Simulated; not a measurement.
A set of 12 reactions (redistribution), with CCSD(T)/CBS values in kJ/mol:

```tsv
reaction	ΔE
`O[SiH](S)Cl` + `C[N](C)[Ga]([NH2])[NH2]` → `N[SiH](O)Cl` + `C[N](C)[Ga]([NH2])[SH]`	-68.0
`C=C[SiH2]O[SiH2]F` + `B[SiH](F)Br` → `B[SiH2]O[SiH2]F` + `C=C[SiH](F)Br`	-4.5
`F[SiH2]O[SiH2]Cl` + `B[SiH](F)OC` → `CO[SiH](F)O[SiH2]Cl` + `B[SiH2]F`	-13.0
`[NH2][SnH]([OH])[Cl]` + `F[SiH2]C[SiH3]` → `[OH][SnH]([Cl])[SiH2]F` + `NC[SiH3]`	102.3
`CB(S)CCl` + `F[SiH3]` → `CB(F)CCl` + `[SiH3]S`	25.3
`CC[O][Ga]([CH3])[F]` + `CB(Cl)[SeH]` → `[CH3][Ga]([F])[SeH]` + `CCOB(C)Cl`	-116.9
`[BH2][AlH][O]C` + `[CH3][GeH2][Br]` → `[BH2][GeH2][CH3]` + `C[O][AlH][Br]`	-105.7
`BB[SiH3]` + `N[PH][Zn][F]` → `NPB[SiH3]` + `[BH2][Zn][F]`	3.7
`CO[SiH2][CH](F)[InH2]` + `BNC` → `BN[SiH2]OC` + `C[CH](F)[InH2]`	-61.8
`[NH2][W](=[O])([OH])=[S]` + `CC[SeH]` → `[CH3][W](=[O])([OH])=[S]` + `NC[SeH]`	116.0
`[OH][Ge]([OH])([OH])[OH]` + `Cl[SiH2][SnH3]` → `[OH][GeH]([OH])[OH]` + `[OH][SnH2][SiH2]Cl`	36.3
`O[Si@@H](F)N[Si@@H](O)F` + `F[SiH2][O][GeH3]` → `O[SiH](F)[O][GeH3]` + `O[SiH](F)N[SiH2]F`	-1.0
```

Computed with an electronic-structure code on PBE0-D4/def2-TZVP structures; ΔE is electronic, products minus reactants. CCSD(T)/CBS adds triple-zeta CCSD(T) − MP2 to the extrapolated MP2 energy (def2 sets, frozen cores). This one scheme is used for every species. Functionals use def2-TZVPP. Elements past krypton have def2 core potentials. For Br, Ga, Ge, In, Se, Sn, W outer-core shells are correlated without core-valence functions, which leaves a few kJ/mol of doubt a bond. Scalar relativity is left out up to krypton. One conformer a species, not always the lowest. Close contacts that the SMILES don't draw, and that count in the energies: Br···B 2.66 Å in `B[SiH](F)Br`; In···O 2.47 Å in `CO[SiH2][CH](F)[InH2]`.

(1) Give the mean, mean absolute and largest difference (level minus CCSD(T)/CBS, kJ/mol) for: PBE-D4, r2SCAN-D4, PBE0-D4, ωB97X-V, PBE, r2SCAN, PBE0, CCSD/def2-TZVPP, CCSD(T)/def2-TZVPP, HF/def2-QZVPP, MP2/def2-QZVPP, SCS-MP2/def2-QZVPP, HF/CBS(def2), CCSD/CBS(def2). (Best estimate.)

The largest T1 diagnostic in the set is 0.023, for `[CH3][W](=[O])([OH])=[S]` (customary mark 0.02).

CCSD(T)/CBS is a level of theory with its own doubt, and the functionals carry their triple-zeta basis error, so these figures describe this set and don't rank the functionals.

Results:

(1) The calculation gave: 
```json
{"level": "PBE-D4", "mean": "0.3", "mean absolute": "6.3", "largest": "-21.9"}
{"level": "r2SCAN-D4", "mean": "0.0", "mean absolute": "3.9", "largest": "8.5"}
{"level": "PBE0-D4", "mean": "-0.8", "mean absolute": "5.1", "largest": "-15.9"}
{"level": "ωB97X-V", "mean": "-0.5", "mean absolute": "3.6", "largest": "8.1"}
{"level": "PBE", "mean": "-0.4", "mean absolute": "6.3", "largest": "-23.3"}
{"level": "r2SCAN", "mean": "-0.1", "mean absolute": "4.0", "largest": "8.4"}
{"level": "PBE0", "mean": "-1.3", "mean absolute": "5.3", "largest": "-16.9"}
{"level": "CCSD/def2-TZVPP", "mean": "-0.9", "mean absolute": "3.6", "largest": "11.9"}
{"level": "CCSD(T)/def2-TZVPP", "mean": "-0.1", "mean absolute": "3.0", "largest": "10.6"}
{"level": "HF/def2-QZVPP", "mean": "-4.5", "mean absolute": "12.1", "largest": "-27.6"}
{"level": "MP2/def2-QZVPP", "mean": "1.2", "mean absolute": "3.6", "largest": "8.5"}
{"level": "SCS-MP2/def2-QZVPP", "mean": "0.4", "mean absolute": "2.6", "largest": "-7.7"}
{"level": "HF/CBS(def2)", "mean": "-4.4", "mean absolute": "12.0", "largest": "-27.7"}
{"level": "CCSD/CBS(def2)", "mean": "-0.8", "mean absolute": "2.0", "largest": "5.2"}
```

Wall times of runs on species here (5 to 16 atoms): PBE-D4/def2-TZVPP single point (48 runs), 0.65 to 17 s each on 2 to 4 threads, plus one NVIDIA H100 GPU for 9 of the runs; r2SCAN-D4/def2-TZVPP single point (48 runs), 1.4 to 19 s each on 2 to 4 threads, plus one NVIDIA H100 GPU for 9 of the runs; wB97X-V/def2-TZVPP single point (48 runs), 2 to 21 s each on 2 to 4 threads, plus one NVIDIA H100 GPU for 9 of the runs; PBE0-D4/def2-TZVP relaxation (48 runs), 2.8 s to 2.6 min each on 2 to 4 threads, plus one NVIDIA H100 GPU for 11 of the runs; CCSD(T)/def2-TZVPP single point (46 runs), 1.4 s to 12 min each on 2 to 4 threads, plus one NVIDIA H100 GPU for 11 of the runs; CCSD(T)/def2-QZVPP single point (2 runs), 13 s to 3.9 min each on 2 to 3 threads, plus one NVIDIA H100 GPU for one of the runs. They ran on various AMD EPYC, Arm Neoverse and Intel Xeon processors (where recorded). Some hosts and some GPUs were shared, and the program was a development build.
